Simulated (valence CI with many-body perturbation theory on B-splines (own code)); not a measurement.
## E1 line list for Hs¹⁰¹⁺

Calculated by configuration interaction combined with many-body perturbation theory (CI+MBPT): five valence electrons over a frozen Dirac-Fock core [He], radial functions for each j: 9 s, 9 p, 8 d, 6 f, 3 g, 1 h, with the one-electron correlation potential Σ1 (screened to all orders), the two-electron term Σ2, the three-electron term Σ3, Breit, model QED; selected single and double excitations, second order for the rest (own B-spline code, finite nucleus).

The last digits are not significant, and no measured levels were compared; by estimate large intervals hold to a few tenths of a per cent, small ones and those within an open d or f shell to about a per cent. Among the levels kept, up to 1500 cm⁻¹ of a level comes from second order outside the variational space, and about a tenth of that is noise between levels of different J, which matters for small intervals.

Lines 51 to 100 of 271 in falling wavelength, among levels below 251110 × 10³ cm⁻¹, chosen from the strongest by gf and those to the six lowest levels. Wavelengths and rates use the calculated energies. Electric multipoles are in the length gauge, E1 and E2 with the static RPA response of the core. Weak lines are less certain than strong ones. Lines between different terms over intervals too small for the method are left out, as are lines whose strength nearly cancels. The highest levels of a list are the least certain.

Levels are named by their leading jj configuration (3d3/2^4 stands for four electrons in 3d with j = 3/2), which in mixed levels can hold well under half, so a name can repeat and another be missing. Letters in brackets count levels of one name in rising energy.

```csv
λ vac (Å),Upper,Lower,A (s⁻¹),S (a.u.) with core polarisation,S without
4.336,(2s^2 2p1/2 2p3/2 3p3/2) J=3/2 [a],(2s^2 2p1/2 2p3/2 3s) J=5/2,1.20e+13,1.94e-03,1.94e-03
4.336,(2s^2 2p1/2 2p3/2 3p3/2) J=7/2,(2s^2 2p1/2 2p3/2 3s) J=5/2,9.32e+13,3.00e-02,3.00e-02
4.336,(2s 2p1/2^2 2p3/2 3p3/2) J=5/2 [a],(2s 2p1/2^2 2p3/2 3s) J=3/2 [a],3.77e+13,9.11e-03,9.11e-03
4.331,(2s 2p1/2^2 2p3/2 3p3/2) J=7/2,(2s 2p1/2^2 2p3/2 3s) J=5/2,9.28e+13,2.98e-02,2.98e-02
4.329,(2s^2 2p1/2 2p3/2 3p3/2) J=5/2 [a],(2s^2 2p1/2 2p3/2 3s) J=3/2 [a],9.03e+13,2.17e-02,2.17e-02
4.325,(2s^2 2p1/2 2p3/2 3d3/2) J=1/2 [a],(2s^2 2p1/2 2p3/2 3p1/2) J=1/2,6.02e+13,4.81e-03,4.81e-03
4.325,(2s^2 2p1/2 2p3/2 3d5/2) J=5/2 [b],(2s 2p1/2^2 2p3/2 3s) J=3/2 [b],1.11e+13,2.65e-03,2.65e-03
4.323,(2s^2 2p1/2 2p3/2 3p3/2) J=1/2 [a],(2s^2 2p1/2 2p3/2 3s) J=3/2 [a],1.34e+13,1.07e-03,1.07e-03
4.319,(2s^2 2p1/2 2p3/2 3p3/2) J=3/2 [a],(2s^2 2p1/2 2p3/2 3s) J=3/2 [a],6.62e+12,1.05e-03,1.05e-03
4.318,(2s^2 2p1/2 2p3/2 3d3/2) J=5/2 [b],(2s^2 2p1/2 2p3/2 3p1/2) J=5/2,1.87e+13,4.46e-03,4.46e-03
4.317,(2s 2p1/2^2 2p3/2 3p3/2) J=1/2 [a],(2s 2p1/2^2 2p3/2 3s) J=3/2 [a],7.46e+13,5.93e-03,5.93e-03
4.314,(2s 2p1/2^2 2p3/2 3p3/2) J=3/2 [b],(2s 2p1/2^2 2p3/2 3s) J=3/2 [b],3.40e+13,5.38e-03,5.38e-03
4.309,(2s^2 2p1/2 2p3/2 3d3/2) J=5/2 [b],(2s^2 2p1/2 2p3/2 3p1/2) J=3/2 [a],6.61e+12,1.57e-03,1.57e-03
4.309,(2s^2 2p1/2 2p3/2 3d3/2) J=3/2 [b],(2s^2 2p1/2 2p3/2 3p1/2) J=5/2,1.41e+13,2.23e-03,2.23e-03
4.304,(2s^2 2p1/2^2 3p3/2) J=3/2,(2s^2 2p1/2^2 3s) J=1/2,9.59e+13,1.51e-02,1.51e-02
4.301,(2s^2 2p1/2 2p3/2 3d3/2) J=3/2 [b],(2s^2 2p1/2 2p3/2 3p1/2) J=3/2 [a],1.44e+13,2.26e-03,2.26e-03
4.297,(2s 2p1/2^2 2p3/2 3p3/2) J=3/2 [a],(2s 2p1/2^2 2p3/2 3s) J=5/2,1.90e+13,2.98e-03,2.98e-03
4.286,(2s^2 2p1/2 2p3/2 3p3/2) J=3/2 [b],(2s^2 2p1/2 2p3/2 3s) J=3/2 [b],1.86e+13,2.89e-03,2.89e-03
4.286,(2s 2p1/2^2 2p3/2 3p3/2) J=1/2 [b],(2s 2p1/2^2 2p3/2 3s) J=1/2,5.49e+13,4.26e-03,4.27e-03
4.280,(2s^2 2p1/2 2p3/2 3p3/2) J=5/2 [b],(2s^2 2p1/2 2p3/2 3s) J=3/2 [b],4.76e+13,1.11e-02,1.11e-02
4.279,(2s 2p1/2^2 2p3/2 3p3/2) J=3/2 [b],(2s 2p1/2^2 2p3/2 3s) J=1/2,4.29e+13,6.63e-03,6.63e-03
4.273,(2s^2 2p1/2 2p3/2 3p3/2) J=3/2 [b],(2s^2 2p1/2 2p3/2 3s) J=1/2,3.48e+13,5.37e-03,5.37e-03
4.272,(2s^2 2p1/2 2p3/2 3d3/2) J=1/2 [b],(2s^2 2p1/2 2p3/2 3p1/2) J=3/2 [a],2.37e+13,1.82e-03,1.82e-03
4.264,(2s^2 2p1/2 2p3/2 3p3/2) J=3/2 [b],(2s^2 2p1/2 2p3/2 3s) J=5/2,7.34e+12,1.12e-03,1.12e-03
4.258,(2s^2 2p1/2 2p3/2 3p3/2) J=5/2 [b],(2s^2 2p1/2 2p3/2 3s) J=5/2,4.85e+13,1.11e-02,1.11e-02
4.253,(2s 2p1/2^2 2p3/2 3p3/2) J=5/2 [a],(2s 2p1/2^2 2p3/2 3s) J=5/2,5.24e+13,1.19e-02,1.19e-02
4.248,(2s^2 2p1/2 2p3/2 3p3/2) J=3/2 [b],(2s^2 2p1/2 2p3/2 3s) J=3/2 [a],3.83e+13,5.79e-03,5.79e-03
4.236,(2s^2 2p1/2 2p3/2 3d5/2) J=1/2,(2s 2p1/2^2 2p3/2 3s) J=1/2,2.33e+13,1.75e-03,1.75e-03
4.212,(2s^2 2p1/2 2p3/2 3p3/2) J=1/2 [b],(2s^2 2p1/2 2p3/2 3s) J=3/2 [b],7.46e+13,5.50e-03,5.50e-03
4.199,(2s^2 2p1/2 2p3/2 3p3/2) J=1/2 [b],(2s^2 2p1/2 2p3/2 3s) J=1/2,2.84e+13,2.08e-03,2.08e-03
4.167,(2s 2p1/2^2 2p3/2 3p3/2) J=5/2 [b],(2s 2p1/2^2 2p3/2 3s) J=3/2 [a],7.74e+12,1.66e-03,1.66e-03
3.159,(2s^2 2p1/2^2 5s) J=1/2,(2s^2 2p1/2^2 4p1/2) J=1/2,3.65e+13,1.14e-03,1.13e-03
3.073,(2s^2 2p1/2^2 5p1/2) J=1/2,(2s^2 2p1/2^2 4s) J=1/2,1.14e+14,3.27e-03,3.27e-03
2.022,(2s^2 2p1/2^2 4p1/2) J=1/2,(2s^2 2p1/2^2 3d3/2) J=3/2,1.75e+14,1.43e-03,1.43e-03
2.001,(2s^2 2p1/2^2 4s) J=1/2,(2s^2 2p1/2^2 3p3/2) J=3/2,4.58e+14,3.62e-03,3.62e-03
1.856,(2s^2 2p1/2^2 4p3/2) J=3/2,(2s^2 2p1/2^2 3d5/2) J=5/2,6.47e+13,8.17e-04,8.17e-04
1.773,(2s^2 2p1/2^2 4f5/2) J=5/2,(2s^2 2p1/2^2 3d5/2) J=5/2,9.60e+13,1.58e-03,1.58e-03
1.746,(2s^2 2p1/2^2 4f7/2) J=7/2,(2s^2 2p1/2^2 3d5/2) J=5/2,1.48e+15,3.10e-02,3.10e-02
1.668,(2s^2 2p1/2^2 4d3/2) J=3/2,(2s^2 2p1/2^2 3p3/2) J=3/2,1.38e+14,1.27e-03,1.27e-03
1.641,(2s^2 2p1/2^2 4f5/2) J=5/2,(2s^2 2p1/2^2 3d3/2) J=3/2,1.48e+15,1.94e-02,1.94e-02
1.616,(2s^2 2p1/2^2 4d5/2) J=5/2,(2s^2 2p1/2^2 3p3/2) J=3/2,7.39e+14,9.22e-03,9.22e-03
1.469,(2s^2 2p3/2^3) J=3/2,(2s 2p1/2^2 2p3/2^2) J=1/2,1.18e+12,7.36e-06,7.37e-06
1.436,(2s^2 2p3/2^3) J=3/2,(2s 2p1/2^2 2p3/2^2) J=5/2,1.29e+12,7.52e-06,7.53e-06
1.355,(2s^2 2p1/2^2 4p1/2) J=1/2,(2s^2 2p1/2^2 3s) J=1/2,5.48e+14,1.35e-03,1.35e-03
1.284,(2s 2p1/2 2p3/2^3) J=3/2 [a],(2s^2 2p1/2 2p3/2^2) J=1/2,3.71e+12,1.55e-05,1.55e-05
1.278,(2s 2p1/2^2 2p3/2^2) J=5/2,(2s^2 2p1/2^2 2p3/2) J=3/2,1.88e+14,1.16e-03,1.17e-03
1.270,(2s 2p1/2 2p3/2^3) J=3/2 [a],(2s^2 2p1/2 2p3/2^2) J=5/2,2.25e+13,9.10e-05,9.10e-05
1.268,(2s 2p1/2 2p3/2^3) J=3/2 [a],(2s^2 2p1/2 2p3/2^2) J=3/2,5.67e+14,2.28e-03,2.29e-03
1.265,(2s 2p1/2 2p3/2^3) J=5/2,(2s^2 2p1/2 2p3/2^2) J=5/2,5.50e+14,3.30e-03,3.30e-03
1.263,(2s 2p1/2 2p3/2^3) J=5/2,(2s^2 2p1/2 2p3/2^2) J=3/2,3.80e+13,2.27e-04,2.27e-04
```

Timing: the run behind this took 2.7 min of wall time on one thread of Arm Neoverse V2. The host was shared with other jobs.
